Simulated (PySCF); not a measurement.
# UHF on Rn (radon, neutral)

Configuration: [Xe] 4f14 5d10 6s1 6p6 7s1, high-spin 3S determinant (an excited configuration). All numbers are calculated (PySCF 2.14, a scalar-relativistic core potential, in aug-cc-pwCVTZ-PP with ECP60MDF).

| Property | Result |
| --- | --- |
| Total energy | -286.637198 hartree |
| One-electron energy | -493.9027 hartree |
| Hartree (Coulomb) energy | 226.4295 hartree |
| Exchange energy | -19.1641 hartree |
| ⟨S²⟩ | 2.0089 |
| ⟨L²⟩ | 0.000 |
| Sum of ⟨r⟩ | 39.04 bohr |
| Sum of ⟨r²⟩ | 91.04 bohr² |

```csv
shell,electrons,mean orbital energy (hartree),"rms radius, mean of both spins (bohr)"
5s α,1,-8.55921,0.830
5s β,1,-8.53147,0.830
5p α,3,-5.76687,0.931
5p β,3,-5.75184,0.931
5d α,5,-2.31383,1.15
5d β,5,-2.29289,1.15
6s α,1,-1.28948,1.97
6p α,3,-0.59878,2.52
6p β,3,-0.49396,2.52
7s α,1,-0.12357,5.41
```

Energies and moments cover only the electrons outside the core potential. Spin-orbit coupling, which splits the p, d and f shells strongly at this Z, is absent. The outer electron is Rydberg-like, and this basis confines it to a smaller radius and binds it less than a complete one would.
